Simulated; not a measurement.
Input:

Input:
```yaml
crystal:
  periodic: [false, false, false]
  atoms:
    - {symbol: Hg, position_ang: [0.79381529, -0.41421953, -0.64158118]}
    - {symbol: Br, position_ang: [-1.06307004, 1.64674589, -0.21714063]}
    - {symbol: Br, position_ang: [-0.75136491, -0.69995839, 1.68361190]}
basis:
  gaussian:
    orbitals: def2-TZVPD
hamiltonian:
  xc: {name: B2PLYP}
magnetization: {spin_polarized: true, initial_magnetization: 2}
correlation: {electrons: outside_noble_gas}
```

What final total energy does it print?

-5300.72601 Eh (B2PLYP/def2-TZVPD). The basis has 160 functions.

This is the triplet of HgBr₂ (unrestricted, ⟨S²⟩ = 2.02) at a bent geometry, an excited state. The ground state is the linear closed-shell singlet, which this run does not compute.
